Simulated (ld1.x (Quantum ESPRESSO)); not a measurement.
## Cutoff test, strontium, PAW

* Element: Sr
* Generator: ld1.x (Quantum ESPRESSO) 7.5
* Type: PAW
* Functional: LDA (PZ)
* Relativity: scalar-relativistic
* Frozen core: [Ar] 3d10
* Valence charge: 10
* Reference configuration: 4s2 4p6 4d0 5s1 5p1
* Partial waves: 4s (bound): rcut 1.75, rcutus 2.10 bohr; 5s (bound): rcut 1.75, rcutus 2.10 bohr; 4p (bound): rcut 2.55, rcutus 3.30 bohr; 5p (bound): rcut 2.55, rcutus 3.30 bohr; 4d (bound, empty): rcut 1.85, rcutus 2.50 bohr; 4d channel at 2.2 Ry: rcut 1.85, rcutus 2.50 bohr
* Local potential: all-electron potential smoothed inside 2.90 bohr (lloc = -1)
* Core correction: Bessel-smoothed model core inside 1.40 bohr
* Augmentation charge: BESSEL, radius 1.40 bohr

The pseudo-atom Hamiltonian at the reference potential is diagonalised in spherical Bessel functions j_l(qr) that vanish at 20 bohr, with q² up to the cutoff. All-electron valence levels (Ry): 4s -3.1048, 5s -0.3186, 4p -1.7756, 5p -0.1375, 4d -0.1710.

Question: How do the lowest levels (Ry) of each channel move with the cutoff, and are there ghosts?

Answer:

```csv
cutoff (Ry),s #1,s #2,p #1,p #2,p #3,d #1,d #2,f #1,f #2,Σ f·Δε (mRy)
8,-3.0897,-0.3052,-1.7754,-0.1070,0.0354,-0.1534,0.0253,0.0719,0.1769,75.7
10,-3.1007,-0.3104,-1.7754,-0.1239,0.0284,-0.1638,0.0237,0.0719,0.1769,31.3
12,-3.1040,-0.3139,-1.7755,-0.1355,0.0235,-0.1686,0.0230,0.0719,0.1769,8.7
15,-3.1046,-0.3164,-1.7756,-0.1368,0.0228,-0.1704,0.0226,0.0719,0.1769,3.6
18,-3.1046,-0.3181,-1.7756,-0.1372,0.0228,-0.1709,0.0225,0.0719,0.1769,1.3
21,-3.1047,-0.3185,-1.7756,-0.1374,0.0227,-0.1709,0.0225,0.0719,0.1769,0.5
25,-3.1048,-0.3186,-1.7756,-0.1374,0.0227,-0.1709,0.0225,0.0719,0.1769,0.2
30,-3.1048,-0.3186,-1.7756,-0.1375,0.0227,-0.1710,0.0225,0.0719,0.1769,0.1
400,-3.1049,-0.3186,-1.7756,-0.1375,0.0227,-0.1710,0.0225,0.0719,0.1769,0.0
```

Result: no extra level below or beside the all-electron valence levels (s, p, d, f tested); 10 mRy is reached at 12 Ry and 1 mRy at 21 Ry.

Test run stopped at test 6 of 9 (negative rho).

Cost: the run behind this needed 2.5 s on one thread (processor not recorded).
